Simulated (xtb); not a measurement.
The aim was a calculation of C7H12O2, singlet, geometry from GFN2-xTB, atoms displaced at random by about 0.06 Å a coordinate with GFN2-xTB (xtb).

xtb was given this input:
```
$ xtb mol.xyz --gfn 2 --chrg 0 --uhf 0 --opt --cycles 2 --json

# file mol.xyz
21

C      3.47968035    -0.33621391     0.17761855
C      2.25205542    -0.79164788    -0.17841301
C      1.10503330     0.00481685     0.21756138
O      1.05294656     1.01268530     0.67800229
O     -0.02233413    -0.55261465    -0.33758995
C     -1.36200337    -0.07246134    -0.14953278
C     -1.47395323     1.29759931    -0.92240759
C     -1.66628925     0.07457711     1.34016167
C     -2.31913516    -1.07012377    -0.67775606
H      4.36630727    -0.87080895    -0.12929669
H      3.58230906     0.50167146     0.55902695
H      2.08341185    -1.62033142    -0.66912763
H     -2.66095854     1.68082386    -0.75639464
H     -0.89966337     2.22759117    -0.36223806
H     -1.22769015     1.21962538    -1.83037392
H     -1.57449197    -0.89033224     1.89742338
H     -2.78028266     0.39737359     1.49096507
H     -0.94537178     0.86088863     1.82992457
H     -2.12737257    -1.32457395    -1.79178530
H     -3.37294648    -0.81405594    -0.65882009
H     -2.15922861    -2.05247405    -0.18441615
```

Output, abridged:

```
     3   6 C    3.922 --     4 O    1.728     5 O    1.113     2 C    1.016
     4   8 O    2.039 --     3 C    1.728     5 O    0.175
     5   8 O    2.294 --     3 C    1.113     6 C    0.909     4 O    0.175
     6   6 C    3.924 --     9 C    0.995     8 C    0.994     7 C    0.990
                             5 O    0.909
     7   6 C    3.991 --     6 C    0.990    15 H    0.986    13 H    0.984
                            14 H    0.982
     8   6 C    3.992 --     6 C    0.994    16 H    0.985    17 H    0.984
                            18 H    0.980
     9   6 C    3.993 --     6 C    0.995    19 H    0.985    20 H    0.984
                            21 H    0.984
    10   1 H    0.995 --     1 C    0.976
    11   1 H    0.994 --     1 C    0.971
    12   1 H    0.996 --     2 C    0.965
    13   1 H    0.997 --     7 C    0.984
    14   1 H    0.996 --     7 C    0.982
    15   1 H    0.998 --     7 C    0.986
    16   1 H    0.998 --     8 C    0.985
    17   1 H    0.998 --     8 C    0.984
    18   1 H    0.996 --     8 C    0.980
    19   1 H    0.997 --     9 C    0.985
    20   1 H    0.997 --     9 C    0.984
    21   1 H    0.997 --     9 C    0.984
 ---------------------------------------------------------------------------

Topologies differ in total number of bonds
Writing topology from bond orders to xtbtopo.mol

molecular dipole:
                 x           y           z       tot (Debye)
 q only:       -0.209      -0.525      -0.302
   full:       -0.205      -0.627      -0.351       1.899
molecular quadrupole (traceless):
                xx          xy          yy          xz          yz          zz
 q only:        7.487      -3.104      -4.072      -0.876      -1.294      -3.414
  q+dip:        7.887      -3.629      -4.087      -1.233      -1.260      -3.800
   full:        7.305      -3.632      -4.478      -1.419      -2.326      -2.827

optimized geometry written to: xtbopt.xyz

           -------------------------------------------------
          | TOTAL ENERGY              -29.227131483648 Eh   |
          | GRADIENT NORM               0.038085852511 Eh/α |
          | HOMO-LUMO GAP               3.563262765099 eV   |
           -------------------------------------------------
```

Q: Diagnose this run.

A: --cycles 2 stops the optimiser early. The run doesn't converge: `*** FAILED TO CONVERGE GEOMETRY OPTIMIZATION IN 2 ITERATIONS ***`. Mend: leave the default.
```diff
-$ xtb mol.xyz --gfn 2 --chrg 0 --uhf 0 --opt --cycles 2 --json
+$ xtb mol.xyz --gfn 2 --chrg 0 --uhf 0 --opt --json
```
The mended run converges to -29.22912 Eh.
